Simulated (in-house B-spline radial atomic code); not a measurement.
## U3+: [Rn] 5f3

Method: Dirac-Kohn-Sham BLYP, spherical fractional occupations, Fermi nucleus of rms radius 5.8571 fm. Calculated with a radial B-spline atomic code at the basis-set limit.

Effective charges: Z_r = [3n² - l(l+1)]/(2<r>) from the radius, Z_e = n√(-2ε) from the energy, and Slater's rules. Values are occupation-weighted means over j. An effective charge above Z reflects the relativistic contraction of the inner shells.

```csv
shell,electrons,ε (eV),<r> (bohr),Z_r,Z_e,Slater
1s,2,-115680,0.01366,109.80,92.21,91.70
2s,2,-21625,0.05655,106.10,79.73,87.85
2p,6,-18325,0.05258,95.09,73.40,87.85
3s,2,-5475.3,0.1472,91.69,60.18,80.75
3p,6,-4541.9,0.1505,83.05,54.81,80.75
3d,10,-3584.6,0.1383,75.91,48.69,70.85
4s,2,-1411.3,0.3201,74.97,40.74,64.25
4p,6,-1101.3,0.3427,67.12,35.99,64.25
4d,10,-747.45,0.3582,58.62,29.65,52.85
4f,14,-393.23,0.3552,50.68,21.50,41.45
5s,2,-330.69,0.668,56.14,24.65,34.35
5p,6,-233.45,0.7476,48.82,20.71,34.35
5d,10,-120.79,0.8851,38.98,14.90,20.85
6s,2,-69.864,1.469,36.76,13.60,11.70
6p,6,-45.999,1.778,29.80,11.03,11.70
5f,3,-25.325,1.424,22.12,6.82,13.30
```

The least bound orbital is 5f7/2 at -24.95 eV, while the most diffuse is 6p3/2 (<r> = 1.851 bohr against 1.439 bohr): energy order and size order differ.

Spin-orbit splittings of the orbital energies (j = l + 1/2 above j = l - 1/2 when positive): 2p 3828 eV, 3p 881.8 eV, 3d 179 eV, 4p 229.9 eV, 4d 42.3 eV, 4f 11.02 eV, 5p 54.42 eV, 5d 8.066 eV, 6p 9.156 eV, 5f 0.8732 eV.

For the 1s electron the small component carries 12.7 % of the norm, the zero-frequency Breit interaction raises the level by 511.2 eV, self-energy by 350.4 eV, and vacuum polarisation lowers it by 87.3 eV.

Run time: the calculation behind this took 3 s on one thread (processor not recorded).
